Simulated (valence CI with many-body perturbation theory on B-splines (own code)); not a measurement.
## Mt³⁸⁺: fill in the table

Calculated by valence CI with perturbative core correlation (CI+MBPT): three valence electrons over a frozen Dirac-Fock core [Xe] 4f14, radial functions for each j: 9 s, 9 p, 10 d, 8 f, 5 g, 3 h, 1 i, with the one-electron correlation potential Σ1 (screened to all orders), the two-electron term Σ2, the three-electron term Σ3, Breit, model QED; selected single and double excitations, second order for the rest (own B-spline code, finite nucleus).

The last digits are not significant, and no measured levels were compared; by estimate large intervals hold to a few tenths of a per cent, small ones and those within an open d or f shell to about a per cent. Only levels of the ground parity were solved; by the run's estimate the other parity begins above the list, which can be wrong where configurations are misplaced.

```
                    Level  E (cm⁻¹)
          (5d3/2^3) J=3/2         0
(5d3/2^2 5d5/2) J=5/2 [a]    254450
    (5d3/2^2 5d5/2) J=3/2    267440
    (5d3/2^2 5d5/2) J=9/2         ?
    (5d3/2^2 5d5/2) J=1/2    281360
    (5d3/2^2 5d5/2) J=7/2    281600
(5d3/2^2 5d5/2) J=5/2 [b]    339810
(5d3/2 5d5/2^2) J=7/2 [a]    531040
    (5d3/2 5d5/2^2) J=9/2    544730
(5d3/2 5d5/2^2) J=3/2 [a]    554020
    (5d3/2 5d5/2^2) J=1/2    561440
(5d3/2 5d5/2^2) J=5/2 [a]         ?
   (5d3/2 5d5/2^2) J=11/2    568330
(5d3/2 5d5/2^2) J=7/2 [b]         ?
(5d3/2 5d5/2^2) J=5/2 [b]         ?
(5d3/2 5d5/2^2) J=3/2 [b]         ?
          (5d5/2^3) J=9/2    821130
          (5d5/2^3) J=3/2    851510
          (5d5/2^3) J=5/2         ?
```

Levels are named by their leading jj configuration (3d3/2^4 stands for four electrons in 3d with j = 3/2), which in mixed levels can hold well under half, so a name can repeat and another be missing. Letters in brackets count levels of one name in rising energy.

Task: The levels stand in rising order. What does the calculation give for the missing energies?

Result: (5d3/2^2 5d5/2) J=9/2 281240; (5d3/2 5d5/2^2) J=5/2 [a] 562390; (5d3/2 5d5/2^2) J=7/2 [b] 587700; (5d3/2 5d5/2^2) J=5/2 [b] 587740; (5d3/2 5d5/2^2) J=3/2 [b] 637410; (5d5/2^3) J=5/2 876730.

Run time: the calculation behind this took 80 s of wall time on one thread of Intel Xeon Platinum 8488C (Sapphire Rapids). The host was shared with other jobs.
